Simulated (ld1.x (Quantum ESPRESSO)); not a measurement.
# Lr: PAW pseudisation with revPBE, scalar-relativistic reference atom.

Input for ld1.x (Quantum ESPRESSO) 7.5:

```
&input
   title='Lr', zed=103., rel=1, dft='REVPBE', iswitch=3,
   config='[Rn] 5f14 6d0 7s2 7p0',
   nld=4, rlderiv=3.65, eminld=-3.0, emaxld=5.0, deld=0.02
 /
 &inputp
   pseudotype=3, lpaw=.true., tm=.true., lloc=-2, rcloc=2.05,
   nlcc=.true., new_core_ps=.true., rcore=0.95,
   which_augfun='GAUSS', rmatch_augfun=0.85,
   file_pseudopw='Lr.UPF', file_wfcaegen='ae.wfc', file_wfcncgen='nc.wfc', file_beta='beta', file_chi='chi', file_wfcusgen='us.wfc'
 /
8
7S  1  0   2.00   0.00  2.20  2.95  0.0
7S  1  0   0.00   2.70  2.20  2.95  0.0
7P  2  1   0.00   0.00  2.60  3.35  0.0
7P  2  1   0.00   0.70  2.60  3.35  0.0
6D  3  2   0.00   0.00  2.05  2.85  0.0
6D  3  2   0.00   0.65  2.05  2.85  0.0
5F  4  3  14.00   0.00  0.95  1.15  0.0
5F  4  3   0.00   1.50  0.95  1.15  0.0
 &test
   configts(1)='5f14 6d0 7s2 7p0'
 /
```

Command:

```bash
ld1.x < Lr.in > Lr.out
```

Resulting log (shortened: banner, matrices, multipoles, cross overlaps and the repeated all-electron block are left out):

```
Program LD1 v.7.5
     --------------------------- All-electron run ----------------------------

     Lr
     scalar relativistic calculation

     atomic number is103.00
     dft =REVPBE   lsd =0 sic =0 latt =0  beta=0.20 tr2=1.0E-14
     Exchange-correlation= REVPBE
                           (   1   4   4   4   0   0   0)
     mesh =1301 r(mesh) = 101.01520 a.u. xmin = -7.00 dx = 0.01250
     1 Ry =  13.60569312 eV, c = 137.03599908

     n l     nl                  e(Ry)          e(Ha)          e(eV)
     1 0     1S 1( 2.00)    -11345.4081     -5672.7041   -154362.1413
     2 0     2S 1( 2.00)     -2220.3115     -1110.1558    -30208.8774
     2 1     2P 1( 6.00)     -1751.7804      -875.8902    -23834.1871
     3 0     3S 1( 2.00)      -580.3094      -290.1547     -7895.5118
     3 1     3P 1( 6.00)      -453.6813      -226.8407     -6172.6485
     4 0     4S 1( 2.00)      -157.5831       -78.7916     -2144.0276
     4 1     4P 1( 6.00)      -116.5167       -58.2584     -1585.2906
     3 2     3D 1(10.00)      -364.1515      -182.0758     -4954.5338
     5 0     5S 1( 2.00)       -37.3080       -18.6540      -507.6012
     5 1     5P 1( 6.00)       -24.0510       -12.0255      -327.2299
     4 2     4D 1(10.00)       -82.3869       -41.1934     -1120.9306
     6 0     6S 1( 2.00)        -5.8094        -2.9047       -79.0412
     5 2     5D 1(10.00)       -12.1981        -6.0990      -165.9630
     4 3     4F 1(14.00)       -48.5470       -24.2735      -660.5158
     6 1     6P 1( 6.00)        -2.7698        -1.3849       -37.6855
     5 3     5F 1(14.00)        -1.4465        -0.7233       -19.6812
     6 2     6D 1( 0.00)        -0.5827        -0.2913        -7.9279
     7 0     7S 1( 2.00)        -0.8354        -0.4177       -11.3658
     7 1     7P 1( 0.00)        -0.4334        -0.2167        -5.8972

     final scf error:  5.1E-15 reached in  34 iterations

     Etot =  -75099.642487 Ry,  -37549.821243 Ha,-1021782.689324 eV

     Ekin =   94108.369276 Ry,   47054.184638 Ha, 1280409.592674 eV
     Encl = -195424.816846 Ry,  -97712.408423 Ha,-2658890.086625 eV
     Eh   =   27383.466881 Ry,   13691.733441 Ha,  372571.047032 eV
     Exc  =   -1166.661798 Ry,    -583.330899 Ha,  -15873.242406 eV

     normalization and overlap integrals

     s(1S/1S) =  1.000000  <r> =   0.0114  <r2> =    0.0002  r(max) =   0.0064
     s(2S/2S) =  1.000000  <r> =   0.0478  <r2> =    0.0027  r(max) =   0.0399
     s(2P/2P) =  1.000000  <r> =   0.0463  <r2> =    0.0026  r(max) =   0.0356
     s(3S/3S) =  1.000000  <r> =   0.1238  <r2> =    0.0176  r(max) =   0.1139
     s(3P/3P) =  1.000000  <r> =   0.1312  <r2> =    0.0200  r(max) =   0.1213
     s(4S/4S) =  1.000000  <r> =   0.2653  <r2> =    0.0794  r(max) =   0.2535
     s(4P/4P) =  1.000000  <r> =   0.2917  <r2> =    0.0966  r(max) =   0.2767
     s(3D/3D) =  1.000000  <r> =   0.1202  <r2> =    0.0169  r(max) =   0.0993
     s(5S/5S) =  1.000000  <r> =   0.5343  <r2> =    0.3192  r(max) =   0.5106
     s(5P/5P) =  1.000000  <r> =   0.6105  <r2> =    0.4183  r(max) =   0.5786
     s(4D/4D) =  1.000000  <r> =   0.3012  <r2> =    0.1042  r(max) =   0.2802
     s(6S/6S) =  1.000000  <r> =   1.1696  <r2> =    1.5292  r(max) =   1.0674
     s(5D/5D) =  1.000000  <r> =   0.7021  <r2> =    0.5597  r(max) =   0.6394
     s(4F/4F) =  1.000000  <r> =   0.2897  <r2> =    0.0972  r(max) =   0.2382
     s(6P/6P) =  1.000000  <r> =   1.5013  <r2> =    2.5431  r(max) =   1.3202
     s(5F/5F) =  1.000000  <r> =   0.9892  <r2> =    1.1925  r(max) =   0.7617
     s(6D/6D) =  1.000000  <r> =   2.6661  <r2> =    8.4477  r(max) =   1.9943
     s(7S/7S) =  1.000000  <r> =   3.1816  <r2> =   11.3758  r(max) =   2.7601
     s(7P/7P) =  1.000000  <r> =   4.5479  <r2> =   23.2988  r(max) =   3.9168

     ------------------------ End of All-electron run ------------------------

     --------------------- Generating PAW atomic setup --------------------

      Generating local potential from pseudized AE potential:
      Matching radius rcloc =   2.0500
      Enforcing V''(0)=0 (lloc=-2)

      Local pseudo, rcloc= 2.045 Estimated cut-off energy=     7.75 Ry

      Computing core charge for nlcc:

       r > 0.95 : true rho core
      Core charge pseudized with two Bessel functions
      Integrated core pseudo-charge :  29.82
      Wfc-us  7S rcutus= 2.975  Estimated cut-off energy=     5.17 Ry
      Wfc-us  7S rcutus= 2.975  Estimated cut-off energy=    11.88 Ry
      Wfc-us  7P rcutus= 3.371  Estimated cut-off energy=     6.31 Ry
      Wfc-us  7P rcutus= 3.371  Estimated cut-off energy=     8.13 Ry
      Wfc-us  6D rcutus= 2.830  Estimated cut-off energy=    14.31 Ry
      Wfc-us  6D rcutus= 2.830  Estimated cut-off energy=    23.73 Ry
      Wfc-us  5F rcutus= 1.151  Estimated cut-off energy=   119.32 Ry
      Wfc-us  5F rcutus= 1.151  Estimated cut-off energy=   141.38 Ry

     Required augmentation: GAUSS   radius:    0.850000
     Message from routine us2paw:
     GAUSS augmentation functions are ususally harder than BESSEL; use BESSEL instead unless you have discontinuity in local potential

     Estimated PAW energy =-1338.803947 Ryd

     ------------------- End of pseudopotential generation -------------------

     Computing logarithmic derivative in   3.65662
     Computing logarithmic derivative in   3.65662
     Computing the partial wave expansion
     R is outside the sphere for l=    0 j= 0.00
     R is outside the sphere for l=    0 j= 0.00
     R is outside the sphere for l=    1 j= 0.00
     R is outside the sphere for l=    1 j= 0.00
     R is outside the sphere for l=    2 j= 0.00
     R is outside the sphere for l=    2 j= 0.00
     R is outside the sphere for l=    3 j= 0.00
     R is outside the sphere for l=    3 j= 0.00

     ---------------------- Testing the pseudopotential ----------------------

     Lr
     scalar relativistic calculation

     atomic number is103.00   valence charge is 17.00
     dft = SLA  PW   REVX PBC   lsd =0 sic =0 latt =0  beta=0.20 tr2=1.0E-14
     mesh =1301 r(mesh) = 101.01520 xmin = -7.00 dx = 0.01250

     n l     nl             e AE (Ry)        e PS (Ry)    De AE-PS (Ry)
     4 3     5F   1(14.00)       -1.44654       -1.44654       -0.00001
     3 2     6D   1( 0.00)       -0.58269       -0.58269       -0.00000
     1 0     7S   1( 2.00)       -0.83537       -0.83537        0.00000
     2 1     7P   1( 0.00)       -0.43344       -0.43344       -0.00000

     eps = 4.2E-15  iter =  6

     Etot =  -75099.642487 Ry,  -37549.821243 Ha,-1021782.689324 eV
     Etotps = -1338.803955 Ry,    -669.401978 Ha,  -18215.355765 eV

     Ekin =     669.501563 Ry,     334.750782 Ha,    9109.032818 eV
     Encl =   -1043.883790 Ry,    -521.941895 Ha,  -14202.762500 eV
     Ehrt =     202.240078 Ry,     101.120039 Ha,    2751.616442 eV
     Ecxc =   -1166.661807 Ry,    -583.330904 Ha,  -15873.242525 eV
     (Ecc =     -79.702693 Ry,     -39.851346 Ha,   -1084.410377 eV)

     ---------------------- End of pseudopotential test ----------------------
```

Generation and configuration tests took about 2.7 s on one core of a shared server CPU.

Transferability test of the new file with ld1.x, input:

```
&input
   title='Lr', zed=103., rel=1, dft='REVPBE', iswitch=2,
   config='[Rn] 5f14 6d0 7s2 7p0'
 /
 &test
   file_pseudo='Lr.UPF', nconf=8,
   configts(1)='5f14 6d0 7s2 7p0',
   configts(2)='5f14 6d0 7s2 7p1',
   configts(3)='5f14 6d0 7s1 7p0',
   configts(4)='5f14 6d0 7s0 7p0',
   configts(5)='5f14 6d0 7s1 7p2',
   configts(6)='5f14 6d1 7s1 7p1',
   configts(7)='5f14 6d0 7s2 7p0.5',
   configts(8)='5f14 6d0.5 7s1.5 7p1'
 /
```

```bash
ld1.x < Lr.test.in > Lr.test.out
```

Pseudopotential blocks of its output, shortened (energy terms left out; the distinct warnings before each block abridged to one line each):

```
     ---------------------- Testing the pseudopotential ----------------------

     n l     nl             e AE (Ry)        e PS (Ry)    De AE-PS (Ry)
     4 3     5F   1(14.00)       -1.44654       -1.44654       -0.00001
     3 2     6D   1( 0.00)       -0.58269       -0.58269       -0.00000
     1 0     7S   1( 2.00)       -0.83537       -0.83537        0.00000
     2 1     7P   1( 0.00)       -0.43344       -0.43344       -0.00000

     eps = 4.7E-15  iter =  6

     Etot =  -75099.642487 Ry,  -37549.821243 Ha,-1021782.689325 eV
     Etotps = -1338.803955 Ry,    -669.401977 Ha,  -18215.355761 eV

     ---------------------- End of pseudopotential test ----------------------

          ---------------------- Testing the pseudopotential ----------------------

     n l     nl             e AE (Ry)        e PS (Ry)    De AE-PS (Ry)
     4 3     5F   1(14.00)       -1.05183       -1.07216        0.02033  !
     3 2     6D   1( 0.00)       -0.21162       -0.21691        0.00528  !
     1 0     7S   1( 2.00)       -0.47760       -0.47579       -0.00182
     2 1     7P   1( 1.00)       -0.13716       -0.13806        0.00090

     eps = 4.8E-15  iter = 19

     Etot =  -75099.923215 Ry,  -37549.961608 Ha,-1021786.508826 eV
     Etotps = -1339.085931 Ry,    -669.542965 Ha,  -18219.192236 eV
     dEtot_ae =      -0.280728 Ry
     dEtot_ps =      -0.281976 Ry,   Delta E=       0.001248 Ry

     ---------------------- End of pseudopotential test ----------------------

          Warning: n=2, l=1 expected 0 nodes, found 1
     ---------------------- Testing the pseudopotential ----------------------

     n l     nl             e AE (Ry)        e PS (Ry)    De AE-PS (Ry)
     4 3     5F   1(14.00)       -2.07029       -2.10112        0.03083  !
     3 2     6D   1( 0.00)       -1.12848       -1.14115        0.01267  !
     1 0     7S   1( 1.00)       -1.33012       -1.33251        0.00239
     2 1     7P   1( 0.00)       -0.84413       -0.97880        0.13467  !

     eps = 6.6E-15  iter = 17

     Etot =  -75098.563918 Ry,  -37549.281959 Ha,-1021768.014647 eV
     Etotps = -1337.724632 Ry,    -668.862316 Ha,  -18200.670825 eV
     dEtot_ae =       1.078569 Ry
     dEtot_ps =       1.079323 Ry,   Delta E=      -0.000754 Ry

     ---------------------- End of pseudopotential test ----------------------

          ---------------------- Testing the pseudopotential ----------------------

     n l     nl             e AE (Ry)        e PS (Ry)    De AE-PS (Ry)
     4 3     5F   1(14.00)       -2.75487       -2.79775        0.04288  !
     3 2     6D   1( 0.00)       -1.73211       -1.75776        0.02565  !
     1 0     7S   1( 0.00)       -1.87442       -1.88711        0.01270  !
     2 1     7P   1( 0.00)       -1.29471       -1.29471        0.00000

     eps = 6.5E-16  iter =  9

     Etot =  -75096.966031 Ry,  -37548.483015 Ha,-1021746.274284 eV
     Etotps = -1336.119051 Ry,    -668.059525 Ha,  -18178.825779 eV
     dEtot_ae =       2.676456 Ry
     dEtot_ps =       2.684904 Ry,   Delta E=      -0.008448 Ry

     ---------------------- End of pseudopotential test ----------------------

          ---------------------- Testing the pseudopotential ----------------------

     n l     nl             e AE (Ry)        e PS (Ry)    De AE-PS (Ry)
     4 3     5F   1(14.00)       -1.18962       -1.21024        0.02062  !
     3 2     6D   1( 0.00)       -0.30459       -0.31017        0.00559  !
     1 0     7S   1( 1.00)       -0.55080       -0.55179        0.00099
     2 1     7P   1( 2.00)       -0.18793       -0.18803        0.00010

     eps = 5.2E-15  iter = 19

     Etot =  -75099.571460 Ry,  -37549.785730 Ha,-1021781.722949 eV
     Etotps = -1338.735165 Ry,    -669.367583 Ha,  -18214.419829 eV
     dEtot_ae =       0.071027 Ry
     dEtot_ps =       0.068790 Ry,   Delta E=       0.002238 Ry

     ---------------------- End of pseudopotential test ----------------------

          ---------------------- Testing the pseudopotential ----------------------

     n l     nl             e AE (Ry)        e PS (Ry)    De AE-PS (Ry)
     4 3     5F   1(14.00)       -0.99262       -0.99783        0.00521  !
     3 2     6D   1( 1.00)       -0.18498       -0.18588        0.00091
     1 0     7S   1( 1.00)       -0.45804       -0.45794       -0.00010
     2 1     7P   1( 1.00)       -0.13452       -0.13428       -0.00024

     eps = 8.4E-15  iter = 17

     Etot =  -75099.653875 Ry,  -37549.826937 Ha,-1021782.844260 eV
     Etotps = -1338.820710 Ry,    -669.410355 Ha,  -18215.583720 eV
     dEtot_ae =      -0.011388 Ry
     dEtot_ps =      -0.016755 Ry,   Delta E=       0.005367 Ry

     ---------------------- End of pseudopotential test ----------------------

          ---------------------- Testing the pseudopotential ----------------------

     n l     nl             e AE (Ry)        e PS (Ry)    De AE-PS (Ry)
     4 3     5F   1(14.00)       -1.23672       -1.25435        0.01762  !
     3 2     6D   1( 0.00)       -0.38706       -0.39217        0.00511  !
     1 0     7S   1( 2.00)       -0.64861       -0.64698       -0.00163
     2 1     7P   1( 0.50)       -0.27867       -0.27991        0.00125

     eps = 9.0E-15  iter = 17

     Etot =  -75099.819963 Ry,  -37549.909982 Ha,-1021785.104013 eV
     Etotps = -1338.982060 Ry,    -669.491030 Ha,  -18217.779008 eV
     dEtot_ae =      -0.177476 Ry
     dEtot_ps =      -0.178105 Ry,   Delta E=       0.000629 Ry

     ---------------------- End of pseudopotential test ----------------------

          ---------------------- Testing the pseudopotential ----------------------

     n l     nl             e AE (Ry)        e PS (Ry)    De AE-PS (Ry)
     4 3     5F   1(14.00)       -1.02001       -1.03541        0.01540  !
     3 2     6D   1( 0.50)       -0.19699       -0.20029        0.00329
     1 0     7S   1( 1.50)       -0.46694       -0.46554       -0.00140
     2 1     7P   1( 1.00)       -0.13530       -0.13561        0.00031

     eps = 5.4E-15  iter = 19

     Etot =  -75099.789427 Ry,  -37549.894714 Ha,-1021784.688552 eV
     Etotps = -1338.955051 Ry,    -669.477525 Ha,  -18217.411523 eV
     dEtot_ae =      -0.146940 Ry
     dEtot_ps =      -0.151096 Ry,   Delta E=       0.004155 Ry

     ---------------------- End of pseudopotential test ----------------------
```
